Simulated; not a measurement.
Two isomers of C2H3FOTe: A = `O=CC(F)[TeH]`, B = `FC1([TeH])CO1`.

Gas-phase electronic energies from the program, PBE0-D4/def2-TZVP geometries. CCSD(T)/CBS adds triple-zeta CCSD(T) − MP2 to the extrapolated MP2 energy (def2 sets, frozen cores). Functionals use def2-TZVPP. B3LYP here is the variant with VWN-RPA as its local correlation; programs differ in this. def2 core potentials past Kr. For Te outer-core shells are correlated without core-valence functions, which leaves a few kJ/mol of doubt a bond. One conformer a species, not always the lowest.

A:

Z-matrix (Å, degrees):
```
C
C 1 1.499
Te 1 2.170 2 106.2
F 1 1.352 2 112.7 3 -124.2
H 1 1.096 2 110.5 3 111.9
O 2 1.197 1 124.1 3 109.6
H 2 1.110 1 113.1 3 -69.4
H 3 1.657 1 91.9 2 -48.6
```

B:

Z-matrix (Å, degrees):
```
C
Te 1 2.138
C 1 1.455 2 122.4
F 1 1.353 2 112.6 3 149.7
O 1 1.372 2 119.6 3 -72.7
H 2 1.657 1 91.5 3 138.4
H 3 1.086 1 117.7 2 149.2
H 3 1.086 1 120.7 2 -6.7
```

Q: Which isomer does CCSD(T)/CBS put lower? Give the gap. (Best estimate.)

A: Computed: A, by 77.2 kJ/mol.

Q: Give E(B) − E(A) in kJ/mol with PBE0-D4, PBE-D4, ωB97M-V, B3LYP, B2PLYP, B3LYP-D4, CCSD(T)/def2-SVP. (An estimate is asked.)

A: Computed: PBE0-D4 67.6, PBE-D4 71.6, ωB97M-V 70.4, B3LYP 84.4, B2PLYP 82.6, B3LYP-D4 85.3, CCSD(T)/def2-SVP 79.3. None reverses the order clearly.

Q: Does the order hold for the free energy at 298.15 K (harmonic terms from PBE0-D4)? (Estimate.)

A: Computed: Yes: G(B) − G(A) = +79.4 kJ/mol, for one conformer each.

Largest T1 diagnostic: 0.014.

In def2-TZVPP, CCSD(T) changes the Hartree–Fock value by −16.4 kJ/mol (the triples alone add −0.3 kJ/mol) and MP2 changes it by −20.0 kJ/mol. From PBE to PBE0 (25 % exact exchange), in def2-TZVPP and without D4, E(B) − E(A) moves by −4.0 kJ/mol.

Wall-clock times of runs on species here (8 atoms): PBE-D4/def2-TZVPP single point (2 runs), 1.8 to 2.2 s each; B3LYP-D4/def2-TZVPP single point (2 runs), 2.9 to 3.9 s each; CCSD(T)/def2-SVP single point (2 runs), 5.5 to 7 s each; wB97M-V/def2-TZVPP single point (2 runs), 8 to 10 s each; PBE0-D4/def2-TZVP relaxation (2 runs), 36 to 38 s each; CCSD(T)/def2-TZVPP single point (2 runs), 2.3 to 2.9 min each. They ran on 4 threads of Arm Neoverse V1 or Arm Neoverse V2. The hosts were shared, so the times are rough. The program was a development build.
